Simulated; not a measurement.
Results at the PBE0-D4/def2-TZVP geometry: HOMO energy (B3LYP/def2-TZVPP) -7.91 eV; HOMO energy (PBE0/def2-TZVPP) -8.14 eV; LUMO energy (PBE0/def2-TZVPP) 1.07 eV.

Q: Which molecule gave them?
A. `F[C@@H]1CO[Si@H]1F`
B. `C1[SiH2]SS1`
C. `C[Si]1(F)CCO1`
D. `C=C[Si](C)(O)F`

A: C. The others give `C=C[Si](C)(O)F`: -7.96, -8.21, -0.62; `C1[SiH2]SS1`: -5.92, -6.14, -1.52; `F[C@@H]1CO[Si@H]1F`: -8.14, -8.34, -0.11.

B3LYP here is the variant with VWN-RPA as its local correlation; programs differ in this.

Wall-clock time of a run on species here: PBE0-D4/def2-TZVP vibrational analysis, 2.4 min. It ran on 2 threads of Arm Neoverse V1. Shared host; development build.
